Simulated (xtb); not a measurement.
xtb input (GFN2-xTB):

```bash
xtb mol.xyz --gfn 2 --ohess tight --chrg -1 --uhf 1
```
mol.xyz:
```
3

Zr    -0.02257262     0.00125537     0.00893211
O      1.34595618     0.28869596    -1.13756031
O     -1.33843835    -0.24700895     1.15326547
```

Output:

```
-----------------------------------------------------------
     |                   =====================                   |
     |                           x T B                           |
     |                   =====================                   |
     |                         S. Grimme                         |
     |          Mulliken Center for Theoretical Chemistry        |
     |                    University of Bonn                     |
      -----------------------------------------------------------

   xtb is free software: you can redistribute it and/or modify it under
   the terms of the GNU Lesser General Public License as published by
   the Free Software Foundation, either version 3 of the License, or
   (at your option) any later version.

   xtb is distributed in the hope that it will be useful,
   but WITHOUT ANY WARRANTY; without even the implied warranty of
   MERCHANTABILITY or FITNESS FOR A PARTICULAR PURPOSE.  See the
   GNU Lesser General Public License for more details.

   Cite this work as:
   * C. Bannwarth, E. Caldeweyher, S. Ehlert, A. Hansen, P. Pracht,
     J. Seibert, S. Spicher, S. Grimme, WIREs Comput. Mol. Sci., 2020, 11,
     e01493. DOI: 10.1002/wcms.1493

   for GFN2-xTB:
   * C. Bannwarth, S. Ehlert and S. Grimme., J. Chem. Theory Comput., 2019,
     15, 1652-1671. DOI: 10.1021/acs.jctc.8b01176
   for GFN1-xTB:
   * S. Grimme, C. Bannwarth, P. Shushkov, J. Chem. Theory Comput., 2017,
     13, 1989-2009. DOI: 10.1021/acs.jctc.7b00118
   for GFN0-xTB:
   * P. Pracht, E. Caldeweyher, S. Ehlert, S. Grimme, ChemRxiv, 2019, preprint.
     DOI: 10.26434/chemrxiv.8326202.v1
   for GFN-FF:
   * S. Spicher and S. Grimme, Angew. Chem. Int. Ed., 2020, 59, 15665-15673.
     DOI: 10.1002/anie.202004239

   for ALPB and GBSA implicit solvation:
   * S. Ehlert, M. Stahn, S. Spicher, S. Grimme, J. Chem. Theory Comput.,
     2021, 17, 4250-4261. DOI: 10.1021/acs.jctc.1c00471

   for ddCOSMO and CPCM-X implicit solvation:
   * M. Stahn, S. Ehlert, S. Grimme, J. Phys. Chem. A,
     2023, XX, XXXX-XXXX. DOI: 10.1021/acs.jpca.3c04382

   for DFT-D4:
   * E. Caldeweyher, C. Bannwarth and S. Grimme, J. Chem. Phys., 2017,
     147, 034112. DOI: 10.1063/1.4993215
   * E. Caldeweyher, S. Ehlert, A. Hansen, H. Neugebauer, S. Spicher,
     C. Bannwarth and S. Grimme, J. Chem. Phys., 2019, 150, 154122.
     DOI: 10.1063/1.5090222
   * E. Caldeweyher, J.-M. Mewes, S. Ehlert and S. Grimme, Phys. Chem. Chem. Phys.
     2020, 22, 8499-8512. DOI: 10.1039/D0CP00502A

   for sTDA-xTB:
   * S. Grimme and C. Bannwarth, J. Chem. Phys., 2016, 145, 054103.
     DOI: 10.1063/1.4959605

   in the mass-spec context:
   * V. Asgeirsson, C. Bauer and S. Grimme, Chem. Sci., 2017, 8, 4879.
[...]
 q only:       -0.454      -0.878      -0.752
   full:       -1.052      -1.976      -1.702       7.147
molecular quadrupole (traceless):
                xx          xy          yy          xz          yz          zz
 q only:       -3.626      -1.784       4.918       7.693       1.459      -1.291
  q+dip:       -4.648      -0.226       5.745       8.991       3.858      -1.096
   full:       -5.599      -0.691       7.030      10.985       4.244      -1.431

           -------------------------------------------------
          |                Geometry Summary                 |
           -------------------------------------------------

      molecular mass/u    :      123.2224514
   center of mass at/Å    :       -0.1575322      -0.2657795      -0.2342316
  moments of inertia/u·Å² :        0.2295365E+02   0.7203327E+02   0.9498691E+02
rotational constants/cm⁻¹ :        0.7344207E+00   0.2340257E+00   0.1774732E+00

 * 2 selected distances

     #   Z          #   Z                                           value/Å
     1  40 Zr       2   8 O                                       1.7944581 (max)
     1  40 Zr       3   8 O                                       1.7944531 (min)

 * 1 distinct bonds (by element types)

   Z      Z             #   av. dist./Å        max./Å        min./Å
   8 O   40 Zr          2     1.7944556     1.7944581     1.7944531

           -------------------------------------------------
          |               Frequency Printout                |
           -------------------------------------------------
 projected vibrational frequencies (cm⁻¹)
eigval :       -0.00    -0.00    -0.00     0.00     0.00     0.00
eigval :      189.34   708.11   717.68
 reduced masses (amu)
   1: 32.44   2: 33.92   3: 74.30   4: 67.71   5: 43.91   6: 35.03   7: 28.04   8: 23.49
   9: 30.81
 IR intensities (km·mol⁻¹)
   1: 50.79   2: 36.63   3: 19.75   4:  7.34   5: 41.70   6: 52.99   7: 61.14   8: 21.01
   9: 78.34
 Raman intensities (Ä⁴*amu⁻¹)
   1:  0.00   2:  0.00   3:  0.00   4:  0.00   5:  0.00   6:  0.00   7:  0.00   8:  0.00
   9:  0.00
 output can be read by thermo (or use thermo option).
 writing <g98.out> molden fake output.
 recommended (thermochemical) frequency scaling factor: 1.0
           -------------------------------------------------
          |             Thermodynamic Functions             |
           -------------------------------------------------

c2v symmetry found (for desy threshold:  0.10E+00) used in thermo

          ...................................................
          :                      SETUP                      :
          :.................................................:
          :  # frequencies                           3      :
          :  # imaginary freq.                       0      :
          :  linear?                             false      :
          :  only rotor calc.                    false      :
          :  symmetry                              c2v      :
          :  rotational number                       2      :
          :  scaling factor                  1.0000000      :
          :  rotor cutoff                   50.0000000 cm⁻¹ :
          :  imag. cutoff                  -20.0000000 cm⁻¹ :
          :.................................................:

    mode    ω/cm⁻¹     T·S(HO)/kcal·mol⁻¹    T·S(FR)/kcal·mol⁻¹   T·S(vib)
   ------------------------------------------------------------------------
       1    189.34    -0.66615 ( 99.52%)    -0.66168 (  0.48%)    -0.66613
   ------------------------------------------------------------------------

   temp. (K)  partition function   enthalpy   heat capacity  entropy
Note: The following floating-point exceptions are signalling: IEEE_INVALID_FLAG IEEE_DENORMAL
normal termination of xtb
                                   cal/mol     cal/K/mol   cal/K/mol   J/K/mol
 298.15  VIB   1.78                  497.512      3.460      2.817
         ROT  0.151E+05              888.752      2.981     22.108
         INT  0.270E+05             1386.265      6.441     24.925
         TR   0.132E+28             1481.254      4.968     40.322
         TOT                        2867.5184    11.4090    65.2469   272.9932

       T/K    H(0)-H(T)+PV         H(T)/Eh          T*S/Eh         G(T)/Eh
   ------------------------------------------------------------------------
    298.15    0.456968E-02    0.824922E-02    0.310009E-01   -0.227517E-01
   ------------------------------------------------------------------------

         :::::::::::::::::::::::::::::::::::::::::::::::::::::
         ::                  THERMODYNAMIC                  ::
         :::::::::::::::::::::::::::::::::::::::::::::::::::::
         :: total free energy          -9.830073793246 Eh   ::
         ::.................................................::
         :: total energy               -9.807322081891 Eh   ::
         :: zero point energy           0.003679534690 Eh   ::
         :: G(RRHO) w/o ZPVE           -0.026431246045 Eh   ::
         :: G(RRHO) contrib.           -0.022751711356 Eh   ::
         :::::::::::::::::::::::::::::::::::::::::::::::::::::

optimized geometry written to: xtbopt.xyz

           -------------------------------------------------
          | TOTAL ENERGY               -9.807322081891 Eh   |
          | TOTAL ENTHALPY             -9.799072865710 Eh   |
          | TOTAL FREE ENERGY          -9.830073793246 Eh   |
          | GRADIENT NORM               0.000027321786 Eh/α |
          | HOMO-LUMO GAP               0.736086426735 eV   |
           -------------------------------------------------

------------------------------------------------------------------------
------------------------------------------------------------------------
 total:
 SCF:
 ANC optimizer:
 analytical hessian:
```
